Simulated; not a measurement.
C$_{2}$H$_{6}$ClNSi, SMILES `C/C(Cl)=N\[SiH3]`. Charge 0, multiplicity 1.

Cartesian coordinates in Å:
```
C -1.027 1.211 0.017
C -0.576 0.093 0.897
Cl -1.457 0.116 2.445
N 0.270 -0.791 0.711
Si 1.323 -1.177 -0.601
H -0.484 1.198 -0.928
H -2.098 1.122 -0.171
H -0.867 2.165 0.523
H 2.711 -1.132 -0.081
H 1.216 -0.254 -1.769
H 0.989 -2.551 -1.045
```

Question: List the harmonic frequencies (cm⁻¹, unscaled) at PBE0-D4/def2-TZVP. (Best estimate.)

Answer: the program gave: 88, 145, 153, 175, 315, 385, 514, 610, 717, 728, 757, 935, 950, 961, 1021, 1041, 1121, 1390, 1461, 1463, 1832, 2186, 2247, 2248, 3064, 3140, 3162.

Question: Is this a minimum?

Answer: Yes, all 27 modes are real.

Question: Give the ideal-gas thermochemistry at 298.15 K and 1 bar (rigid rotor, harmonic oscillator; point group Cs, symmetry number 1).

Answer: Zero-point energy 196.2 kJ/mol; H(298) − E = 217.4 kJ/mol; entropy 350.7 J/(mol·K), of which translation 167.2, rotation 115.2, vibration 68.2; G(298) − E = 112.9 kJ/mol. Modes under 100 cm⁻¹ are hindered rotations or soft bends, so the harmonic entropy is rough.

Question: And at 400, 500, 600, 800 and 1000 K?

Answer: 
```csv
T (K),H − E (kJ/mol),S (J/mol/K),G − E (kJ/mol)
400,229.6,385.6,75.3
500,243.5,416.7,35.2
600,259.1,445.1,-7.9
800,294.2,495.4,-102.1
1000,333.2,538.9,-205.6
```

Question: Rotational constants (cm⁻¹)?

Answer: 0.2367, 0.05068, 0.0427.

Wall times of runs on this molecule (11 atoms): PBE0-D4/def2-TZVP relaxation, 27 s; PBE0-D4/def2-TZVP vibrational analysis, 2.6 min. They ran on 4 threads of Arm Neoverse V2. The hosts were shared with other jobs. The program was a development build.
